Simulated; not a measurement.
The same molecule with X = O, S, Se. PBE0-D4/def2-TZVP geometries, multiplicity 1. Each molecule was computed in one conformer, which needn't be the lowest.

Scalar relativity is left out up to krypton.

```json
{"X": "S", "molecule": "`FCS[SiH3]`", "mean X–C bond length / Å": "1.802", "mean X–Si bond length / Å": "2.139", "size of the dipole moment (ωB97M-V/def2-TZVPP) / D": "1.39", "size of the dipole moment (B3LYP/def2-TZVPP) / D": "1.40", "LUMO energy (PBE0/def2-TZVPP) / eV": "-0.01"}
{"X": "Se", "molecule": "`FC[Se][SiH3]`", "mean X–C bond length / Å": "1.951", "mean X–Si bond length / Å": "2.278", "size of the dipole moment (ωB97M-V/def2-TZVPP) / D": "1.36", "size of the dipole moment (B3LYP/def2-TZVPP) / D": "1.35", "LUMO energy (PBE0/def2-TZVPP) / eV": "-0.30"}
```

Task: Give the row for X = O, `FCO[SiH3]`. (Best estimate.)

Result: Computed: 
```json
{"X": "O", "molecule": "`FCO[SiH3]`", "mean X–C bond length / Å": "1.369", "mean X–Si bond length / Å": "1.660", "size of the dipole moment (ωB97M-V/def2-TZVPP) / D": "1.31", "size of the dipole moment (B3LYP/def2-TZVPP) / D": "1.32", "LUMO energy (PBE0/def2-TZVPP) / eV": "0.20"}
```

From O to Se the mean X–C bond length rises at each step, by 0.582 Å in all; the mean X–Si bond length rises at each step, by 0.618 Å in all; the LUMO energy (PBE0/def2-TZVPP) falls at each step, by 0.50 eV in all. Bonds lengthen as the atom grows down the group. Dipoles are sizes alone, and their direction can turn along the series.

B3LYP here is the variant with VWN-RPA as its local correlation; programs differ in this.

Positive LUMOs are unbound, so they and the gaps depend on the basis.

Wall times of runs on species here (9 atoms): PBE0-D4/def2-TZVPP single point (3 runs), 2.3 to 3.9 s each on 2 to 4 threads; B97M-V/def2-TZVPP single point (2 runs), 11 to 13 s each on 2 threads; wB97M-V/def2-TZVPP single point (3 runs), 7.5 to 15 s each on 2 to 4 threads; PBE0-D4/def2-TZVP relaxation (3 runs), 32 to 45 s each on 2 to 4 threads; PBE0-D4/def2-TZVP vibrational analysis (2 runs), 2 to 2.3 min each on 2 threads. They ran on AMD EPYC 7B13 or Arm Neoverse V1. The hosts were shared, so the times are rough. The program was a development build.
